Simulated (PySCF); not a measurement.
**Frontier levels across methods**

C3H7BrSi.
SMILES with atom numbers: `[Br:1][SiH:2]1[CH2:3][CH2:4][CH2:5]1` (hydrogens: H6 on Si2; H7, H8 on C3; H9, H10 on C4; H11, H12 on C5)

Structure used (PBE0-D3(BJ)/def2-SVP), in Å, numbered top down from 1:
```
atom  x, y, z in Å
Br1    2.681    0.539   -1.007
Si2    0.775    0.207    0.105
C3    -0.780    1.093   -0.481
C4    -1.502   -0.266   -0.259
C5    -0.312   -1.264   -0.348
H6     1.090    0.342    1.557
H7    -1.184    1.968    0.046
H8    -0.701    1.331   -1.553
H9    -2.317   -0.468   -0.974
H10   -1.947   -0.298    0.748
H11   -0.132   -1.583   -1.387
H12   -0.361   -2.156    0.291
```

Basis pcSseg-1 throughout (PySCF), one geometry. The structure is a single PBE0-D3(BJ)/def2-SVP conformer in the gas phase; no vibrational or solvent corrections. The calculation is non-relativistic, for bromine too.

**Question.** How do the orbital energies, the gap and the dipole change with the method?

**Answer.** 
| method | kind | HOMO (eV) | LUMO (eV) | gap (eV) | μ (D) | SCF cycles |
| --- | --- | --- | --- | --- | --- | --- |
| BLYP | GGA | -6.48 | -0.41 | 6.06 | 1.74 | 13 |
| B97-D | GGA | -6.64 | -0.47 | 6.18 | 1.88 | 12 |
| PBE | GGA | -6.65 | -0.58 | 6.06 | 1.85 | 12 |
| OPBE | GGA | -6.69 | -0.49 | 6.20 | 1.96 | 12 |
| KT2 | GGA | -6.72 | -0.71 | 6.01 | 1.84 | 12 |
| LDA | LDA | -6.74 | -0.81 | 5.93 | 1.91 | 12 |
| KT3 | GGA | -6.75 | -0.61 | 6.13 | 1.80 | 12 |
| BP86 | GGA | -6.76 | -0.67 | 6.09 | 1.88 | 12 |
| B3LYP | global hybrid | -7.65 | 0.14 | 7.78 | 1.81 | 11 |
| B97-2 | global hybrid | -7.67 | 0.30 | 7.96 | 1.93 | 11 |
| PBE0 | global hybrid | -7.90 | 0.32 | 8.22 | 1.93 | 11 |
| mPW1PW91 | global hybrid | -7.94 | 0.31 | 8.24 | 1.94 | 11 |
| BHandHLYP | global hybrid | -9.01 | 1.34 | 10.35 | 1.87 | 10 |
| CAM-B3LYP | range-separated hybrid | -9.19 | 1.43 | 10.62 | 1.83 | 10 |
| wB97X-D | range-separated hybrid | -9.74 | 2.09 | 11.83 | 1.92 | 11 |
| LC-wPBE | range-separated hybrid | -10.58 | 2.56 | 13.14 | 1.95 | 11 |
| HF | Hartree–Fock | -10.79 | 3.79 | 14.57 | 1.96 | 10 |

The HOMO spans 4.31 eV, from BLYP down to HF, and the gap runs from 5.93 eV (LDA) to 14.57 eV (HF). Over the methods BLYP (0 %), B97-D (0 %), PBE (0 %), OPBE (0 %), KT2 (0 %), LDA (0 %), KT3 (0 %), BP86 (0 %), B3LYP (20 %), B97-2 (21 %), PBE0 (25 %), mPW1PW91 (25 %), BHandHLYP (50 %), HF (100 %), a straight line through the gap against the share of exact exchange rises by 0.85 eV for each 10 % (correlation coefficient 1.000). The dipole ranges from 1.74 D (BLYP) to 1.96 D (OPBE). This basis has no diffuse functions.

Cost: 17 timed runs behind this (inputs of 12 atoms) took 7.6 to 23 s of wall time each (median 17 s), on one thread of Arm Neoverse V2. For example: HF/pcSseg-1 NMR shielding, 7.6 s; PBE0/pcSseg-1 NMR shielding, 14 s; LDA/pcSseg-1 NMR shielding, 14 s; BP86/pcSseg-1 NMR shielding, 17 s; BLYP/pcSseg-1 NMR shielding, 18 s; LC-wPBE/pcSseg-1 NMR shielding, 23 s. The times give a sense of scale, and aren't a controlled comparison. The hosts were shared with other jobs, which can slow a run.
